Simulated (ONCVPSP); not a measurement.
## What one change does to a pseudopotential (astatine (At), ONCV)

ONCVPSP 4.0.1 input, shortened (lines: element, Z, core and valence counts, functional; n l f; lmax; l rc ep ncon nbas qcut; lloc lpopt rc5 dvloc0; l nproj debl; icmod fcfact rcfact), PBE, fully relativistic:

```
  At 85.00   10    5        4      upf
    1    0    2.00
    2    0    2.00
    2    1    6.00
    3    0    2.00
    3    1    6.00
    3    2   10.00
    4    0    2.00
    4    1    6.00
    4    2   10.00
    4    3   14.00
    5    0    2.00
    5    1    6.00
    5    2   10.00
    6    0    2.00
    6    1    4.50
    2
    0    1.35    0.00    3    7   11.00
    1    1.25    0.00    4    7   11.20
    2    1.65    0.00    4    9   10.70
    4    5    0.90    4.00
    0    2    2.10
    1    2    2.20
    2    2    2.10
    3    4.25    1.25
```

Open shells are filled in proportion to 2j + 1.

Change: d: qcut 13.8.

Cutoffs: the cutoffs (Ha) at which the residual kinetic energy of the hardest occupied pseudo-wave falls to 1 and 0.1 mHa per electron; they do not see the model core or the augmentation charge, which bear on the density cutoff. Errors are all-electron minus pseudo energies relative to the spin-unpolarised reference configuration.

Task: How do hardness, ghosts and transferability respond?

Result: The potential gets harder (47 Ha and 54 Ha → 56 Ha and 66 Ha); of the 4 tests that both files solve, the error grows in 0 and shrinks in 1 by more than 15 % and 0.3 meV (median size 1.0 → 0.7 meV); neither file shows a bound ghost. The waves are optimised to have the least kinetic energy above qcut, so the cutoff follows it (qcut²/2 in Ha).

```tsv
quantity	base	changed
cutoff, loose	47 Ha	56 Ha
cutoff, tight	54 Ha	66 Ha
loose cutoff by channel	s 42 Ha, p 47 Ha, d 33 Ha	s 42 Ha, p 47 Ha, d 56 Ha
bound ghosts	none	none
GHOST(+) flags under 300 eV	s at 119.7 eV	s at 119.7 eV
error for 5s2 5p6 5d10 6s2 6p5, meV [ΔE -4.37 eV]	-0.4	-0.4
error for 5s2 5p6 5d10 6s2 6p4, meV [ΔE 6.33 eV]	+0.5	+0.5
error for 5s2 5p6 5d10 6s2 6p3, meV [ΔE 25.26 eV]	+1.5	+1.3
error for 5s2 5p6 5d10 6s2 6p1, meV [ΔE 90.58 eV]	+3.6	+1.0
s: phases at 1.37 bohr within 0.05 rad from the reference energy up to (Ha; the scan ends near 5)	4.2	4.2
p3/2: phases at 1.27 bohr within 0.05 rad from the reference energy up to (Ha; the scan ends near 5)	to the end of the scan	to the end of the scan
p1/2: phases at 1.27 bohr within 0.05 rad from the reference energy up to (Ha; the scan ends near 5)	to the end of the scan	to the end of the scan
d5/2: phases at 1.67 bohr within 0.05 rad from the reference energy up to (Ha; the scan ends near 5)	to the end of the scan	to the end of the scan
d3/2: phases at 1.67 bohr within 0.05 rad from the reference energy up to (Ha; the scan ends near 5)	to the end of the scan	to the end of the scan
rms error of d²Exc/dni dnj with the model core, mHa	4.35	4.32
```

Cost: two timed runs behind this took 8.2 s of wall time each, on one thread (processor not recorded).
